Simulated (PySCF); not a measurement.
Heavy-atom effects in cis-PdH2(CNMe)2 ([H][Pd]([H])(<-[C-]#[N+]C)<-[C-]#[N+]C, C₄H₈N₂Pd)

Geometry:
```json
{"atom": "Pd1", "x (Å)": "1.112", "y (Å)": "1.202", "z (Å)": "-0.063"}
{"atom": "H2", "x (Å)": "2.658", "y (Å)": "1.506", "z (Å)": "-0.169"}
{"atom": "H3", "x (Å)": "1.282", "y (Å)": "2.771", "z (Å)": "-0.115"}
{"atom": "C4", "x (Å)": "-0.868", "y (Å)": "1.398", "z (Å)": "0.049"}
{"atom": "N5", "x (Å)": "-2.015", "y (Å)": "1.620", "z (Å)": "0.101"}
{"atom": "C6", "x (Å)": "-3.380", "y (Å)": "1.947", "z (Å)": "0.151"}
{"atom": "H7", "x (Å)": "-3.676", "y (Å)": "2.176", "z (Å)": "1.185"}
{"atom": "H8", "x (Å)": "-3.990", "y (Å)": "1.107", "z (Å)": "-0.213"}
{"atom": "H9", "x (Å)": "-3.581", "y (Å)": "2.829", "z (Å)": "-0.476"}
{"atom": "C10", "x (Å)": "1.469", "y (Å)": "-0.760", "z (Å)": "-0.045"}
{"atom": "N11", "x (Å)": "1.780", "y (Å)": "-1.887", "z (Å)": "-0.056"}
{"atom": "C12", "x (Å)": "2.206", "y (Å)": "-3.225", "z (Å)": "-0.073"}
{"atom": "H13", "x (Å)": "2.845", "y (Å)": "-3.407", "z (Å)": "-0.950"}
{"atom": "H14", "x (Å)": "1.341", "y (Å)": "-3.904", "z (Å)": "-0.117"}
{"atom": "H15", "x (Å)": "2.785", "y (Å)": "-3.448", "z (Å)": "0.835"}
```

[PySCF 2.14.0: GIAO shieldings; PBE0/pcSseg-1 (x2c-TZVPall-2c with s functions decontracted on Pd), no solvent, finite nuclei, structure from PBE0-D3(BJ)/def2-SVP]

Equivalent atoms are averaged.

Isotropic shieldings, spin-free X2C:
| atoms | σ (ppm) |
| --- | --- |
| Pd1 | 1289 |
| N5/N11 | 84.2 |
| C4/C10 | 15.9 |
| C6/C12 | 157.5 |
| H2/H3 | 33.01 |
| H7/H8/H9/H13/H14/H15 | 27.98 |

Question: What does spin–orbit coupling add to each value?

Answer: 
| atoms | place against the nearest atom past Zn | spin change | σ, full (ppm) |
| --- | --- | --- | --- |
| Pd1 | itself | +653 | 1942 |
| N5/N11 | 2 bonds away | -0.7 | 83.5 |
| C4/C10 | bonded | +2.3 | 18.2 |
| C6/C12 | 3 bonds away | +0.4 | 157.9 |
| H2/H3 | bonded | +2.96 | 35.97 |
| H7/H8/H9/H13/H14/H15 | 4 bonds away | +0.05 | 28.03 |

Spin change: spin–orbit X2C less spin-free X2C; at a heavy nucleus it also holds the spin-dependent field terms, which shield all compounds of the element alike (a few ppm at F already). Among H and C the largest spin change is at H2/H3 (bonded): shielded by 2.96 ppm, so its chemical shift falls against a spin-free estimate.

Question: How much does spin–orbit coupling lower the total energy, and what happens to the HOMO–LUMO gap?

Answer: With screened-nuclear spin–orbit coupling the energy falls by 13.0 eV, nearly all of it in the cores of the heavy atoms; the gap goes from 5.35 to 5.33 eV.

Cost: of two timed runs behind this (inputs of 15 atoms), the shorter needed 63 s of wall time and the longer 3.4 min, on one thread of Intel Xeon Platinum 8488C. The hosts were shared, so the times are rough.
